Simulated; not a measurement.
C₆H₁₆Si₄⁺, a cluster cut from zinc blende SiC (hydrogen-capped). Charge 1, multiplicity 2. Geometry PBE-D4/def2-SVP, that of the neutral singlet; atoms count from 1.

```xyz
26

C    -0.633   -1.816   -1.024
C    -0.167    1.111   -1.867
C    -2.079    0.464    0.462
C     0.167   -1.111    1.867
C     0.634    1.816    1.025
C     2.078   -0.464   -0.462
Si   -1.466   -0.123   -1.237
Si    0.821   -1.727    0.194
Si    1.296    1.255   -0.665
Si   -0.651    0.595    1.708
H    -0.273   -2.182   -2.011
H    -1.380   -2.557   -0.662
H     0.201    0.789   -2.866
H    -0.636    2.110   -2.005
H    -2.847   -0.242    0.847
H    -2.576    1.454    0.359
H    -0.567   -1.841    2.273
H     1.003   -1.058    2.598
H     0.177    2.826    0.930
H     1.477    1.912    1.743
H     2.479   -0.810   -1.441
H     2.943   -0.401    0.234
H    -2.620   -0.219   -2.210
H     1.467   -3.086    0.346
H     2.315    2.242   -1.187
H    -1.163    1.064    3.052
```

Single mean-field runs in def2-TZVP are fitted with def2-universal-jkfit.

(1) Estimate the Mulliken populations from the PBE0/def2-TZVP orbitals of the program.

(2) Where does the spin sit?

(3) And the Mayer bond orders between heavy atoms (over 0.3)?

## Answers

(1) 
```csv
atom,charge (e),spin (α − β)
C1,-0.41,0.04
C2,-0.39,0.10
C3,-0.39,0.10
C4,-0.39,0.10
C5,-0.41,0.04
C6,-0.39,0.10
Si7,0.24,0.04
Si8,0.24,0.04
Si9,0.24,0.04
Si10,0.24,0.04
H11,0.18,0.01
H12,0.18,0.01
H13,0.18,0.00
H14,0.18,0.00
H15,0.18,0.00
H16,0.18,0.00
H17,0.18,0.00
H18,0.18,0.00
H19,0.18,0.01
H20,0.18,0.01
H21,0.18,0.00
H22,0.18,0.00
H23,0.06,0.09
H24,0.06,0.09
H25,0.06,0.09
H26,0.06,0.09
```
Mulliken values depend strongly on the basis.

(2) Summed by element: C 0.47, Si 0.15, H 0.38, of 1 unpaired in all. Largest on single atoms: C3 0.10, C4 0.10, C2 0.10.

(3) C1–Si7 0.97 (1.90 Å); C1–Si8 0.97 (1.90 Å); C2–Si7 0.93 (1.90 Å); C2–Si9 0.93 (1.90 Å); C3–Si7 0.93 (1.90 Å); C3–Si10 0.93 (1.90 Å); C4–Si8 0.93 (1.90 Å); C4–Si10 0.93 (1.90 Å); C5–Si9 0.97 (1.90 Å); C5–Si10 0.97 (1.90 Å); C6–Si8 0.93 (1.90 Å); C6–Si9 0.93 (1.90 Å).
